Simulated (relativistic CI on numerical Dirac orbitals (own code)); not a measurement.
## What each ingredient does to the levels of Fm²²⁺

Base calculation: Dirac-Coulomb-Breit CI, separate exchange-only KLI orbitals for each configuration, QED by a radiative potential, unscaled Slater integrals.

CI space (outside the closed core [Kr] 4d10 4f14): 5s2 5p6 5d10, 5s2 5p6 5d9 5f, 5s2 5p6 5d9 6s, 5s2 5p6 5d9 5g, 5s2 5p5 5d10 5f, 5s2 5p6 5d9 6p, 5s2 5p6 5d9 6d, 5s2 5p5 5d10 5g, 5s 5p6 5d10 5f, 5s2 5p5 5d10 6s, 5s2 5p6 5d9 7s, 5s2 5p6 5d9 6f, 5s2 5p6 5d9 7p, 5s2 5p5 5d10 6p, 5s 5p6 5d10 5g, 5s2 5p6 5d9 7d, 5s2 5p6 5d9 6g, 5s2 5p6 5d9 8s. Double excitations out of closed p, d and f shells are left out; levels of such configurations are missing from the list, as are those of other unlisted configurations, and high levels can miss mixing partners.

The lowest level and the first level of each name with at least 55 % of one term (blank where a level has no safe partner in the second run):

```
               Level  Base (cm⁻¹)  Shift (cm⁻¹)
   5s2 5p6 5d10 1S_0            0             0
 5s2 5p6 5d9 6s 3D_3      1102832          +829
5s2 5p6 5d9 5f 3P°_0      1138718          -596
5s2 5p6 5d9 5f 3P°_1      1152408          -521
5s2 5p6 5d9 5f 3H°_5      1175085          +921
5s2 5p6 5d9 5f 3F°_3      1191078          +162
5s2 5p6 5d9 5f 3H°_6      1191930         +1319
5s2 5p6 5d9 5f 3F°_4      1217680          +128
5s2 5p6 5d9 5f 3G°_5      1227188           -80
 5s2 5p6 5d9 6s 3D_1      1239144          +881
5s2 5p6 5d9 5f 3D°_1      1254690          -222
5s2 5p6 5d9 5f 3H°_4      1306120          +568
5s2 5p6 5d9 5f 3G°_3      1341900          -150
5s2 5p6 5d9 6p 3F°_2      1524047
```

At this charge energies of transitions that change n are usually good to better than 1 %, and those within a shell (Δn = 0) to a few per cent.

(1) One thing was changed in a second run, which moved the levels as shown. Which?
A. Breit term removed
B. non-relativistic limit
C. QED terms removed
D. only the first 3 configurations

Answers

(1) D. Only the first 3 configurations. With fewer configurations the levels that remain lose their mixing partners.

LS names give the leading component of a level, which can be under half, so a name can repeat, a term be missing and a line seem to break the LS rules.

Of two timed runs behind this, the shorter took 0.39 s of wall time and the longer 3.2 s, on one thread of Arm Neoverse N1. The hosts were shared with other jobs, which can slow a run.
